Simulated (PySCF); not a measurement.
PySCF was given this input:
```python
from pyscf import gto, scf, mp

mol = gto.Mole()
mol.atom = '''
    Cl   -0.000000   -0.000000   -0.980432
    Cl    0.000000    0.000000    0.980432
'''
mol.basis = 'pc-1'
mol.charge = 1
mol.spin = 1
mol.verbose = 4
mol.build()

mf = scf.UHF(mol)
mf.kernel()

pt = mp.MP2(mf, frozen=10)
pt.kernel()
print('E(MP2) = %.10f' % pt.e_tot)
```

Problem. What is the computed total energy (MP2/pc-1)?

Solution. -918.778698 Ha

This value belongs to the state on which the SCF converged, which isn't shown to be the lowest.
